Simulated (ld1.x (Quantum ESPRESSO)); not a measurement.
Which change was made? (Rn, TM)

ld1.x (Quantum ESPRESSO) 7.5 input, shortened:

```
&input
   title='Rn', zed=86., rel=1, dft='PBESOL', iswitch=3,
   config='[Xe] 4f14 5d10 6s2 6p6'
 /
 &inputp
   pseudotype=2, tm=.true., lloc=0,
   nlcc=.true., new_core_ps=.true.
 /
2
6P  2  1   6.00   0.00  1.85  1.85  0.0
6S  1  0   2.00   0.00  1.65  1.65  0.0
 &test
   configts(1)='6s2 6p6'
 /
```

Cutoffs, loose and tight: the cutoffs (Ry, on a coarse ladder) from which the occupation-weighted sum of valence levels, in a spherical-Bessel basis at the reference potential, stays within 10 and 1 mRy of its value at 400 Ry. They do not see the model core or the augmentation charge, which bear on the density cutoff. Test errors are all-electron minus pseudo excitation energies from the reference, over the configurations 6s2 6p5; 6s2 6p4; 6s2 6p3; 6s2 6p5.5; 6s2 6p2; 6s1 6p6; variants that change the core or the reference have their own tests.

The base gives: outcome: generated; cutoff, loose: 35 Ry; cutoff, tight: 70 Ry; bound ghosts: none; largest test error (meV): -195.

(1) After one change the result is: outcome: generated; cutoff, loose: 70 Ry; cutoff, tight: 120 Ry; bound ghosts: none; largest test error (meV): -222. Which change was it?
A. wave 6p (bound): rc 1.85 bohr becomes 6p (bound): rc 2.76 bohr
B. all radii but the core radius scaled by about 1.41 (s 2.32, p 2.60 bohr)
C. reference 6s2 6p5.5
D. core [Xe] 4f14, valence charge 18; reference 5d10 6s2 6p6; waves now 6p (bound): rc 2.00 bohr; 5d (bound): rc 1.65 bohr; 6s (bound): rc 1.65 bohr; core correction none

Results:

(1) D. The others give: reference 6s2 6p5.5 → outcome: generated; cutoff, loose: 35 Ry; cutoff, tight: 70 Ry; bound ghosts: d; largest test error (meV): -178 | wave 6p (bound): rc 1.85 bohr becomes 6p (bound): rc 2.76 bohr → outcome: generated; cutoff, loose: 35 Ry; cutoff, tight: 70 Ry; bound ghosts: none; largest test error (meV): -280 | all radii but the core radius scaled by about 1.41 (s 2.32, p 2.60 bohr) → outcome: generated; cutoff, loose: 25 Ry; cutoff, tight: 35 Ry; bound ghosts: none; largest test error (meV): -164.

Cost: 5 timed runs behind this needed 1.1 to 5.8 s of wall time each (median 1.2 s), on one thread (processor not recorded).
